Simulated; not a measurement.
Question: The mean radii <r> (bohr) of the occupied orbitals of an atom or ion are listed with their occupations. Calculated with a radial shooting solver on a logarithmic mesh with Libxc functionals: Dirac Kohn-Sham, BLYP, spin-unpolarised, spherical densities, finite nucleus; Fermi nuclear charge, rms radius of each element as measured or else 0.836 A^(1/3) + 0.57 fm.

orbital      occ.      <r>
1s1/2           2  0.01554
2s1/2           2  0.06468
2p1/2           2  0.05291
2p3/2           4  0.06208
3s1/2           2   0.1681
3p1/2           2   0.1587
3p3/2           4   0.1754
3d3/2           4   0.1521
3d5/2           6   0.1571
4s1/2           2   0.3700
4p1/2           2   0.3704
4p3/2           4   0.4053
4d3/2           4   0.4079
4d5/2           6   0.4190
4f5/2           6   0.4261
5s1/2           2   0.8098
4f7/2           8   0.4321
5p1/2           2   0.8588
5p3/2           4   0.9460
5d3/2           4    1.144
5d5/2           6    1.182
6s1/2           2    1.942
6p1/2    0.333333    2.236
6p3/2    0.666667    2.472
7p1/2    0.333333    5.082
7p3/2    0.666667    5.441

Name the element and its charge. Open shells, if any, are shared by 2j + 1.

Answer: Z = 84, polonium, charge +2: Po2+ in [Hg] 6p1 7p1. The 1s radius gives Z: for a bare nucleus <r> = (2 gamma + 1)/(2Z) with gamma = sqrt(1 - (Z/c)^2), 0.01536 bohr for Z = 84, and screening makes it slightly larger (0.01554 here). The occupations add up to 82, and the charge is Z minus that.

Cost: the run behind this took 0.2 s of wall time on one thread (processor not recorded).
